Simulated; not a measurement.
The numbers below are computed, except where a source is named.
Ac31+, 58 electrons, occupied as [Kr] 4d10 4f12.

Level of theory: scalar-relativistic Kohn-Sham, exchange-only r2SCAN, spin-unpolarised, spherical densities, finite nucleus; meta-GGA in the generalised Kohn-Sham scheme; Fermi nuclear charge, rms radius 5.6697 fm (a radial shooting solver on a logarithmic mesh with Libxc functionals).

Energy parts (hartree):
| part | energy |
|---|---|
| total | -25232.0498 |
| kinetic | 29325.1493 |
| electron-nucleus | -61492.6487 |
| Hartree | 7340.1606 |
| exchange | -404.7111 |

Orbitals (lengths in bohr, moments of r in powers of bohr; <r^-3> diverges for s and p1/2; r(max) is where P^2 peaks):
orbital,occ.,eigenvalue (hartree),<r>,<r^-3>,r(max)
1s,2,-3971.931,0.01433,-,0.008615
2s,2,-763.0443,0.06018,-,0.05077
2p,6,-646.6206,0.05560,41360,0.04301
3s,2,-216.2765,0.1549,-,0.1433
3p,6,-183.4972,0.1583,9970,0.1452
3d,10,-153.5812,0.1438,1138,0.1186
4s,2,-78.18221,0.3327,-,0.3179
4p,6,-67.19220,0.3541,2685,0.3369
4d,10,-55.63082,0.3636,284.6,0.3385
4f,12,-43.39819,0.3523,65.33,0.2924

The highest occupied level is 4f at -1180.9 eV. The electron density at the nucleus is 5.298e+06 e/bohr^3 (large components only). The density falls to 0.001 e/bohr^3 at r = 1.14 bohr. For comparison, the ionisation energy in NIST's Atomic Spectra Database is 1170 eV (theoretical). In exact Kohn-Sham theory the highest level is minus the ionisation energy, but local and semilocal functionals leave it too shallow, through self-interaction and a potential that decays too fast; potentials with the right tail come closer. Summed over all electrons, <r^2> = 4.837 bohr^2, which gives a Langevin (diamagnetic) susceptibility term of -3.83 x 10^-6 cm^3/mol.

Beside tabulated values, note that spin-unpolarised runs miss the spin-polarisation part of the exchange energy of open shells, and scalar-relativistic runs lack spin-orbit coupling.

Run time: the calculation behind this took 0.12 s of wall time on one thread (processor not recorded).
